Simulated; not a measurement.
Consider the ligand exchange at the Al–C bond: `N=[CH][AlH][NH2]` + `CNC` → `C[N](C)[AlH][NH2]` + `C=N`.

Program: an electronic-structure code. Geometries: PBE0-D4/def2-TZVP. ΔE: electronic, gas phase. CCSD(T)/CBS is the MP2 limit (def2-TZVPP, def2-QZVPP) plus CCSD(T) − MP2 in def2-TZVPP, frozen cores. This one scheme is used for every species. One conformer a species, not always the lowest.

```tsv
level	ΔE (kJ/mol)
MP2/def2-SVP	-97.6
MP2/def2-TZVPP	-98.9
```

What does CCSD(T)/CBS give? (Estimate.)

The program gave: -93.1 kJ/mol. The listed levels differ from it by -4.5, -5.8 kJ/mol.

Largest T1 diagnostic among the species: 0.012.

Leaving LDA and LC-ωPBE aside and taking each functional with its dispersion term where it has one, the values, not all of them listed here, spread over 9.1 kJ/mol, from BHLYP-D4 to PBE-D4. LDA lies −9.7 kJ/mol from PBE without D4. In def2-TZVPP, CCSD(T) changes the Hartree–Fock value by −4.5 kJ/mol (the triples alone add −0.3 kJ/mol) and MP2 changes it by −9.1 kJ/mol. The D4 term adds −6.2 kJ/mol with B3LYP and −3.6 kJ/mol with PBE0; it sums over pairs of atoms, weighted by their polarisabilities, and B3LYP, whose exchange is more repulsive, gets the larger term.

B3LYP here is the variant with VWN-RPA as its local correlation; programs differ in this.

CCSD(T)/CBS has its own doubt, a few kJ/mol and more with outer-core shells, so smaller differences from it don't rank the levels.

Wall times of runs on species here (5 to 14 atoms): CCSD(T)/def2-SVP single point (4 runs), 0.6 to 3.8 s each; PBE0-D4/def2-TZVPP single point (4 runs), 0.8 to 2.1 s each; MP2/def2-QZVPP single point (3 runs), 12 to 18 s each; PBE0-D4/def2-TZVP vibrational analysis (4 runs), 11 s to 2.1 min each. They ran on 2 to 4 threads of Arm Neoverse V2 or Intel Xeon Platinum 8581C (where recorded). Some hosts were shared, and the program was a development build.
